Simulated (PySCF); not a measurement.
## Field gradients at the hydrogen positions

Species: C3H13PSi3.
Z-matrix (Å and degrees, PBE0-D3(BJ)/def2-SVP geometry), rows numbered from 1:
```
Si
P   1  2.2567
Si  2  2.2562  1   96.80
Si  2  2.2642  1   97.55  3    98.25
C   4  1.8631  2  109.39  1    61.65
C   5  1.5104  4  120.22  2  -158.44
C   6  1.4915  5   60.46  4   109.17
H   1  1.4927  2  109.09  3  -179.79
H   1  1.4974  2  113.27  3   -58.12
H   1  1.4952  2  107.84  3    61.96
H   3  1.4937  2  108.63  1   -75.45
H   3  1.4944  2  108.16  1   166.06
H   3  1.4973  2  113.12  1    45.48
H   4  1.4956  2  106.75  1  -176.78
H   4  1.5005  2  111.97  1   -58.13
H   5  1.0961  4  115.04  2    56.10
H   6  1.0947  5  118.52  7  -108.10
H   6  1.0935  5  117.39  7   108.83
H   7  1.0946  5  118.47  6   107.83
H   7  1.0931  5  117.54  6  -108.83
```

Level: PBE0/pcSseg-1 (PySCF, non-relativistic); Q(2H) = 0.00286 b; rigid geometry, the same for H and D, with no vibrational averaging.

Q: What are Vzz, η and χzz (234.96 MHz × Q × Vzz) at all hydrogens?

A: 
```csv
atom,bonded to,bond length (Å),Vzz (au),η,χzz (kHz)
H8,Si1,1.493,0.1426,0.01,96
H9,Si1,1.497,0.1388,0.01,93
H10,Si1,1.495,0.1401,0.02,94
H11,Si3,1.494,0.1412,0.01,95
H12,Si3,1.494,0.1406,0.02,94
H13,Si3,1.497,0.1381,0.02,93
H14,Si4,1.496,0.1400,0.01,94
H15,Si4,1.501,0.1367,0.03,92
H16,C5,1.096,0.3027,0.08,203
H17,C6,1.095,0.3021,0.07,203
H18,C6,1.093,0.3055,0.08,205
H19,C7,1.095,0.3013,0.07,202
H20,C7,1.093,0.3060,0.07,206
```

Q: Average by the element that carries the hydrogen.

A: on Si: 94 kHz over 8 positions, mean bond length 1.496 Å; on C: 204 kHz over 5 positions, mean bond length 1.094 Å.

Q: Give the 2H NMR doublet splittings at H15 for a magnetic field along the z, y and x axes of the gradient: 3χ/2, 3χ(1 + η)/4, 3χ(1 − η)/4.

A: With |χ| = 91.9 kHz and η = 0.031: 138, 71 and 67 kHz, to first order and without motion.

Isolated species at its PBE0-D3(BJ)/def2-SVP geometry (one conformer only). With so small a basis the couplings can be 20 % off.

The PBE0/pcSseg-1 NMR shielding run behind this (20 atoms in its input) took 31 s of wall time on one thread of Intel Xeon 6975P-C, with a peak memory of 1 GiB. The host was shared with other jobs, which can slow a run.
